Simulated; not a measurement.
Two structures of CH6Cl2Si, singlet, reached by relaxing down either side of one saddle point (PBE0-D4/def2-TZVP). Energies are electronic, without zero-point energy. Computed with an electronic-structure code (basis: def2-TZVPP and def2-QZVPP); correlated methods freeze the cores. Extrapolation: Hartree–Fock as exp(−7.88 √X), correlation as X^−2.97. First:

```tsv
atom	x (Å)	y (Å)	z (Å)
Si1	-0.6157	-0.7304	-0.5771
C2	1.1810	-0.3358	-0.3538
H3	-0.8727	-1.5230	-1.8026
H4	-1.1934	-1.4160	0.6022
Cl5	-1.6851	1.0387	-0.8094
H6	-1.0317	1.8223	1.3612
Cl7	-0.4365	1.9277	2.4996
H8	1.3337	0.2664	0.5440
H9	1.5683	0.2128	-1.2145
H10	1.7521	-1.2626	-0.2495
```

Second:

```xyz
10
angstrom
Si -1.9509 -0.4149 0.1148
C 1.9270 0.2755 -0.1186
H -0.8950 -1.4391 0.0114
H -3.3061 -0.9953 0.1780
Cl -1.8472 0.7962 -1.5245
H 1.4207 0.6883 0.7536
Cl -1.6395 0.6736 1.8130
H 2.9255 0.7051 -0.1948
H 1.3594 0.5172 -1.0169
H 2.0061 -0.8067 -0.0161
```

Question: Which bonds change from the first to the second?

Answer: CH₅ClSi ([CH3][SiH2][Cl]) + HCl → SiH₂Cl₂ ([Cl][SiH2][Cl]) + CH₄; bonds formed: Si1–Cl7, C2–H6; bonds broken: Si1–C2, H6–Cl7.

Question: Give the saddle point's structure and its height above each. (Judge from chemistry; the value comes from the calculation.)

Answer: Computed: 200.6 kJ/mol above the first and 288.3 kJ/mol above the second (CCSD(T) at an estimated basis limit (MP2 extrapolated from triple and quadruple zeta, plus CCSD(T) − MP2 in triple zeta)).
```json
{"atom": "Si1", "x (Å)": "-0.9295", "y (Å)": "-0.3518", "z (Å)": "-0.2159"}
{"atom": "C2", "x (Å)": "1.1404", "y (Å)": "0.0222", "z (Å)": "-0.0472"}
{"atom": "H3", "x (Å)": "-0.5463", "y (Å)": "-1.2717", "z (Å)": "-1.3225"}
{"atom": "H4", "x (Å)": "-1.5245", "y (Å)": "-1.2089", "z (Å)": "0.8196"}
{"atom": "Cl5", "x (Å)": "-2.0389", "y (Å)": "0.9945", "z (Å)": "-1.2696"}
{"atom": "H6", "x (Å)": "0.3025", "y (Å)": "0.5834", "z (Å)": "0.7274"}
{"atom": "Cl7", "x (Å)": "-0.8913", "y (Å)": "1.2885", "z (Å)": "1.7299"}
{"atom": "H8", "x (Å)": "1.8253", "y (Å)": "0.6195", "z (Å)": "0.5703"}
{"atom": "H9", "x (Å)": "1.2570", "y (Å)": "0.3505", "z (Å)": "-1.0788"}
{"atom": "H10", "x (Å)": "1.4052", "y (Å)": "-1.0262", "z (Å)": "0.0868"}
```

T1 diagnostic: at most 0.011.

Labels in which every atom is bracketed show which atoms are joined, not bond orders.

For scale, one of the runs: CCSD(T)/def2-TZVPP, 241 basis functions, launched by `dft run in.yaml --threads 4 --pin off --events-out ev --progress --plain --max-ram 9574MiB`. The run took 81 s on 4 CPU threads of an Arm Neoverse V2 (shared host), with 4.2 GiB of host memory at its peak.
